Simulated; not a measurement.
Results of a calculation; reference values are marked as such.
The hassium ion Hs3+, configuration [Rn] 5f14 6d4 7s1. Code: a radial shooting solver on a logarithmic mesh with Libxc functionals. Model: Dirac Kohn-Sham, PBE, spin-unpolarised, spherical densities, finite nucleus; open shells fill j = l - 1/2 first; Fermi nuclear charge, rms radius 5.97 fm (estimated from 0.836 A^(1/3) + 0.57 fm).

Radial electron density D(r) = 4 pi r^2 rho(r):

```
   r/bohr * D(r) (the largest magnitude, 217, reaches the edge; | marks zero)
 0.001165 |                *
 0.001367 |                   *
 0.001591 |                      *
 0.001853 |                          *
 0.002157 |                             *
 0.002511 |                                 *
 0.002946 |                                     *
  0.00343 |                                        *
 0.003993 |                                           *
 0.004649 |                                             *
 0.005455 |                                               *
 0.006351 |                                               *
 0.007393 |                                              *
 0.008607 |                                             *
  0.01002 |                                           *
  0.01176 |                                         *
  0.01369 |                                        *
  0.01594 |                                        *
  0.01855 |                                          *
  0.02177 |                                              *
  0.02534 |                                                  *
   0.0295 |                                                     *
  0.03435 |                                                      *
  0.03999 |                                                    *
  0.04693 |                                                *
  0.05463 |                                             *
   0.0636 |                                             *
  0.07404 |                                                 *
  0.08688 |                                                      *
   0.1011 |                                                      *
   0.1177 |                                                *
   0.1371 |                                         *
   0.1596 |                                     *
   0.1873 |                                       *
    0.218 |                                          *
   0.2538 |                                        *
   0.2955 |                               *
   0.3467 |                     *
   0.4037 |                *
   0.4699 |                *
   0.5471 |                *
   0.6369 |              *
   0.7474 |           *
   0.8701 |        *
    1.013 |      *
    1.179 |    *
    1.384 |  *
    1.611 | *
    1.875 |*
    2.183 |*
    2.542 *
    2.983 *
    3.472 *
    4.042 *
    4.706 *
    5.522 *
    6.429 *
```

D(r) has 5 maxima, at r = 0.00620, 0.0327, 0.0941, 0.223, 0.513 bohr, and minima at 0.0142, 0.0578, 0.162, 0.448 bohr, inside which lie 2.20, 10.66, 30.23, 63.73 electrons.

Cost: the run behind this took 0.19 s on one thread (processor not recorded).
